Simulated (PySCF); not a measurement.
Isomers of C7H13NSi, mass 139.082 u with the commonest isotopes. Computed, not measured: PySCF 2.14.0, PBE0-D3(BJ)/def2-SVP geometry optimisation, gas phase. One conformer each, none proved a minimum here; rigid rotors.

Question: Order these by rotational constant B, smallest first.
A. `[CH2:1]=[C:2]([SiH2:3]/[N:4]=[CH:5]\[CH3:6])[CH:7]1[CH2:8][CH2:9]1` with C1–C2–Si3–N4 11°, C2–Si3–N4–C5 144°, C1–C2–C7–C8 155°
B. `[CH2:1]=[C:2]([CH3:3])/[CH:4]=[N:5]\[SiH2:6][C:7](=[CH2:8])[CH3:9]` with C1–C2–C4–N5 -38°, C4–N5–Si6–C7 98°, N5–Si6–C7–C8 -1°
C. `[CH3:1][CH2:2][c:3]1[cH:4][c:5]([CH3:6])[n:7]([SiH3:8])[cH:9]1` with C1–C2–C3–C4 -68°

Answer: A (688.9 MHz), B (704.2 MHz), C (800.2 MHz).

Question: Order these by out-of-plane moment Σ m c² = (Ia + Ib − Ic)/2, largest first.
A. `[CH3:1][CH2:2][c:3]1[cH:4][c:5]([CH3:6])[n:7]([SiH3:8])[cH:9]1` with C1–C2–C3–C4 -68°
B. `[CH2:1]=[C:2]([SiH2:3]/[N:4]=[CH:5]\[CH3:6])[CH:7]1[CH2:8][CH2:9]1` with C1–C2–Si3–N4 11°, C2–Si3–N4–C5 144°, C1–C2–C7–C8 155°
C. `[CH2:1]=[C:2]([CH3:3])/[CH:4]=[N:5]\[SiH2:6][C:7](=[CH2:8])[CH3:9]` with C1–C2–C4–N5 -38°, C4–N5–Si6–C7 98°, N5–Si6–C7–C8 -1°

Answer: C (73.03 u·Å²), B (39.00 u·Å²), A (23.41 u·Å²).

Question: Order these by dipole moment, largest first.
A. `[CH2:1]=[C:2]([SiH2:3]/[N:4]=[CH:5]\[CH3:6])[CH:7]1[CH2:8][CH2:9]1` with C1–C2–Si3–N4 11°, C2–Si3–N4–C5 144°, C1–C2–C7–C8 155°
B. `[CH2:1]=[C:2]([CH3:3])/[CH:4]=[N:5]\[SiH2:6][C:7](=[CH2:8])[CH3:9]` with C1–C2–C4–N5 -38°, C4–N5–Si6–C7 98°, N5–Si6–C7–C8 -1°
C. `[CH3:1][CH2:2][c:3]1[cH:4][c:5]([CH3:6])[n:7]([SiH3:8])[cH:9]1` with C1–C2–C3–C4 -68°

Answer: B (2.10 D), A (1.66 D), C (1.25 D).

```json
{"SMILES": "CCc1cc(C)n([SiH3])c1", "point group": "C1", "Ia (u·Å²)": "189.64", "Ib (u·Å²)": "631.54", "Ic (u·Å²)": "774.36", "κ": "-0.85", "μa (D)": "1.24", "μb (D)": "0.10", "μc (D)": "0.14"}
{"SMILES": "C=C(C)/C=N\\[SiH2]C(=C)C", "point group": "C1", "Ia (u·Å²)": "184.75", "Ib (u·Å²)": "717.68", "Ic (u·Å²)": "756.37", "κ": "-0.97", "μa (D)": "1.24", "μb (D)": "1.65", "μc (D)": "0.38"}
{"SMILES": "C=C([SiH2]/N=C\\C)C1CC1", "point group": "C1", "Ia (u·Å²)": "179.32", "Ib (u·Å²)": "733.63", "Ic (u·Å²)": "834.95", "κ": "-0.92", "μa (D)": "0.99", "μb (D)": "1.08", "μc (D)": "0.78"}
```

Run times: 3 timed runs behind this (PBE0-D3(BJ)/def2-SVP geometry optimisation; inputs of 22 atoms) needed 3.5 to 7.8 min of wall time each, on one thread of various Arm Neoverse and Intel Xeon processors. The hosts were shared with other jobs, which can slow a run.
